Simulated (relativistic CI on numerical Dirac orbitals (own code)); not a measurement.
# Am6+: 5d photoemission

Computed with this model: Dirac-Coulomb-Breit CI, KLI orbitals optimised for each configuration, a model potential for QED, valence Slater integrals scaled by 0.8, multiplet model of photoemission in the sudden approximation; configurations [Rn] 5f3 → [Xe] 4f14 5d9 5f3 6s2 6p6; 300 K; Lorentzian 0.8 eV and Gaussian 0.6 eV FWHM. Energies are those of the free ion, without screening or charge transfer. The energies are binding energies and can lie tens of eV above those of solids. S is read from ⟨S²⟩ = S(S + 1).

Computed curve for free ion, scaled to 100 at the maximum (points under 2 are left out and the grid is thinned):

Energy (eV), Intensity and a bar:
```
    193.9        2.0 
    194.7        3.0 
    195.5        5.3 #
    196.2       10.8 ###
    197.0       41.2 #############
    197.8       67.9 ######################
    198.6       72.1 #######################
    199.4       91.8 ##############################
    200.2       34.9 ###########
    200.9       23.0 #######
    201.7       16.3 #####
    202.5        9.2 ##
    203.3        8.4 ##
    204.1        8.1 ##
    204.8       13.5 ####
    205.6       15.2 ####
    206.4       17.1 #####
    207.2       14.7 ####
    208.0       19.7 ######
    208.8       44.0 ##############
    209.5       28.5 #########
    210.3        9.2 ##
    211.1        8.1 ##
    211.9        6.2 #
    212.7        5.8 #
    213.5        2.5 
    216.0        2.1 
    216.8        3.5 
    217.6       11.4 ###
    218.4        9.0 ##
    219.2        2.8 
    222.2        3.6 #
    223.0        4.8 #
    225.9        2.3 
    226.7        9.2 ##
    227.5       10.1 ###
    228.3        5.7 #
    229.0        5.0 #
    229.8        7.0 ##
    230.6        2.1
```

The ground state has S = 1.35, and the centroid lies at 204.75 eV.
